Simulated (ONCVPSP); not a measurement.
# PBE ONCV dataset for P (Z = 15), scalar-relativistic all-electron reference.

P (Z = 15), optimised norm-conserving Vanderbilt (ONCV), made with ONCVPSP 4.0.1 (PBE, scalar-relativistic). Core [Ne], reference 3s2 3p3. Waves: 3s: rc 1.60 bohr, ncon 3, nbas 7, qcut 3.8 1/bohr, 2 projectors, debl 3.8 Ha; 3p: rc 1.80 bohr, ncon 3, nbas 6, qcut 4.7 1/bohr, 3 projectors, debl 1.8 Ha; d scattering state at 0.16 Ha: rc 1.90 bohr, ncon 4, nbas 9, qcut 4.3 1/bohr, 1 projector. Local part: polynomial inside 1.40 bohr (lpopt 4, dvloc0 -1 Ha). Core correction: Teter function, fcfact 5.75, rcfact 1.25.

All-electron outer shells of the reference configuration (PBE, scalar-relativistic, ld1.x):

| shell | level (eV) | outermost node (bohr) | outermost maximum (bohr) |
| --- | --- | --- | --- |
| 2s | -173.99 | 0.14 | 0.42 |
| 2p | -124.49 | – | 0.36 |
| 3s | -13.97 | 0.65 | 1.58 |
| 3p | -5.51 | 0.64 | 1.83 |

What the tests gave:

| Item | Value |
| --- | --- |
| Cutoffs needed | 16 Ha and 53 Ha (the cutoffs (Ha) at which the residual kinetic energy of the hardest occupied pseudo-wave falls to 1 and 0.1 mHa per electron) The cutoffs count occupied waves only; projector 2 of the s channel, the hardest unoccupied one, needs 42 Ha at the loose tolerance. |
| Ghost test | no bound ghost flagged; GHOST(+) flagged for s at 194.3 eV |
| Largest excitation error | +57 meV (all-electron minus pseudo) for 3s2 3p0, out of 4 test configurations |
| rms error of d²Exc/dni dnj | 1.54 mHa without and 0.21 mHa with the model core |

Generation and tests took about 2.7 s on one core of a shared server CPU.
